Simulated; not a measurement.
Coulomb parameter of the 5f shell of the americium ion Am+ in the model configuration [Rn] 5f6 6d1 7s1, as a second difference U = [E(n + 0.25) + E(n - 0.25) - 2 E(n)] / (0.25)^2 with all orbitals relaxed. "Bare": the charge of the atom changes with n. "Screened": the 6d shell takes up the change at fixed total charge, which measures U(5f,5f) + U(6d,6d) - 2 U(5f,6d). Calculated with a radial shooting solver on a logarithmic mesh with Libxc functionals: Dirac Kohn-Sham, BLYP, spin-unpolarised, spherical densities, point nucleus; open shells are shared between the two j in proportion to 2j + 1.

\begin{tabular}{lrr}
case & configuration & E - E(n) (eV) \\ \hline
start & [Rn] 5f6 6d1 7s1 & 0.000 \\
bare +0.25 & [Rn] 5f6.25 6d1 7s1 & -2.623 \\
bare -0.25 & [Rn] 5f5.75 6d1 7s1 & 3.354 \\
screened +0.25 & [Rn] 5f6.25 6d0.75 7s1 & -0.954 \\
screened -0.25 & [Rn] 5f5.75 6d1.25 7s1 & 1.111 \\
\end{tabular}

U(bare) = 11.696 eV, U(screened by 6d) = 2.515 eV, against the Slater integral F0(5f,5f) = 19.187 eV with frozen orbitals.

Cost: 5 timed runs behind this took 0.3 to 0.38 s of wall time each (median 0.34 s), on one thread (processor not recorded).
